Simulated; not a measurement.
Reactions of C3H8OS (`COC(C)S`).

Isolated molecules relaxed with PBE0-D4/def2-TZVP; ΔE leaves out vibrations. CCSD(T)/CBS adds triple-zeta CCSD(T) − MP2 to the extrapolated MP2 energy (def2 sets, frozen cores). This one scheme is used for every species. DFT in def2-TZVPP. def2 core potentials past Kr. For Sn, Y outer-core shells are correlated without core-valence functions, which leaves a few kJ/mol of doubt a bond. Each species was taken in one conformer, which may not be the lowest.

```json
{"reaction": "`COC(C)S` + `CB(O)F` → `COB(C)F` + `COCS`", "CCSD(T)/CBS(def2) (kJ/mol)": "?"}
{"reaction": "`COC(C)S` + `[CH3][Y]([OH])[F]` → `C[O][Y]([CH3])[F]` + `CC(O)S`", "CCSD(T)/CBS(def2) (kJ/mol)": "?"}
{"reaction": "`COC(C)S` + `[OH][SnH2][SH]` → `C[O][SnH2][SH]` + `COCS`", "CCSD(T)/CBS(def2) (kJ/mol)": "81"}
{"reaction": "`COC(C)S` + H–F → `CC(F)S` + CH₃OH", "CCSD(T)/CBS(def2) (kJ/mol)": "23"}
{"reaction": "`COC(C)S` + H₂ → `CCS` + CH₃OH", "CCSD(T)/CBS(def2) (kJ/mol)": "-69"}
{"reaction": "`COC(C)S` + CH₃OH → `COC(C)OC` + H₂S", "CCSD(T)/CBS(def2) (kJ/mol)": "2"}
{"reaction": "`COC(C)S` + `CB(S)O[SiH3]` → `CCB(S)O[SiH3]` + `CC(O)S`", "CCSD(T)/CBS(def2) (kJ/mol)": "-21"}
```

Problem. Fill in the missing values. (An estimate is asked.)

Solution. The calculation gave: `COC(C)S` + `CB(O)F` → `COB(C)F` + `COCS`: +77.8 kJ/mol; `COC(C)S` + `[CH3][Y]([OH])[F]` → `C[O][Y]([CH3])[F]` + `CC(O)S`: +27.4 kJ/mol.

Largest T1 diagnostic: 0.014, for `C[O][Y]([CH3])[F]`.

Wall times of runs on species here (2 to 16 atoms): PBE0-D4/def2-TZVPP single point (18 runs), 0.05 to 7 s each on 2 to 4 threads, plus one NVIDIA H100 GPU for 2 of the runs; PBE0-D4/def2-TZVP vibrational analysis (15 runs), 0.15 s to 5.2 min each on 2 to 4 threads, plus one NVIDIA H100 GPU for one of the runs. They ran on various AMD EPYC, Arm Neoverse and Intel Xeon processors (where recorded). Some hosts and some GPUs were shared, and the program was a development build.
